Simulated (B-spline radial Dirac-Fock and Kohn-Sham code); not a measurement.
**Form factor and incoherent scattering function of Ra³²⁺**

System: radium as Ra³²⁺, configuration 1s2 2s2 2p6 3s2 3p6 3d10 4s2 4p6 4d10 4f10.

Input file task.json (cfg lists n, l and occupation; rrms is the nuclear radius in fm):

```json
{"items": [{
  "Z": 88,
  "q": 32,
  "cfg": [[1, 0, 2], [2, 0, 2], [2, 1, 6], [3, 0, 2], [3, 1, 6], [3, 2, 10], [4, 0, 2], [4, 1, 6], [4, 2, 10], [4, 3, 10]],
  "A": 226,
  "rrms": 5.7211,
  "do": ["scatter"],
  "s": [0.0, 0.05, 0.1, 0.15, 0.2, 0.25, 0.3, 0.35, 0.4, 0.45, 0.5, 0.6, 0.7, 0.8, 0.9, 1.0, 1.1, 1.2, 1.4, 1.6, 1.8, 2.0, 2.5, 3.0, 3.5, 4.0, 5.0, 6.0],
  "pz": [0, 0.1, 0.2, 0.3, 0.4, 0.5, 0.6, 0.8, 1.0, 1.2, 1.4, 1.6, 1.8, 2.0, 2.5, 3.0, 4.0, 5.0, 7.0, 10.0, 15.0, 20.0, 30.0, 40.0, 60.0, 100.0],
  "hv_scatter": [2000, 5000, 10000, 20000, 50000, 100000, 500000, 1000000]
}]}
```

Launch: `python xray_run.py task.json out`

Calculated with a radial atomic solver, using Dirac-Fock orbitals of the configuration average with a finite nucleus. f₀ is the Fourier transform of the spherical electron density, S the Waller-Hartree incoherent function, and s = sin θ/λ.

```
s (Å⁻¹)      f₀       S
      0  56.000   0.000
   0.05  55.916   0.061
    0.1  55.664   0.242
   0.15  55.248   0.540
    0.2  54.674   0.950
   0.25  53.948   1.463
    0.3  53.081   2.072
   0.35  52.083   2.765
    0.4  50.967   3.531
   0.45  49.746   4.360
    0.5  48.435   5.239
    0.6  45.601   7.104
    0.7  42.583   9.044
    0.8  39.497  10.992
    0.9  36.444  12.901
      1  33.511  14.739
    1.1  30.763  16.492
    1.2  28.244  18.156
    1.4  23.982  21.233
    1.6  20.742  24.028
    1.8  18.369  26.593
      2  16.642  28.952
    2.5  13.813  33.967
      3  11.655  37.772
    3.5   9.676  40.623
      4   7.999  42.831
      5   5.856  46.082
      6   4.839  48.370
```

f₀ starts at the number of electrons, 56, and has fallen to half at s ≈ 1.21 Å⁻¹. The sum of ⟨r²⟩ over the electrons is 4.581 bohr².
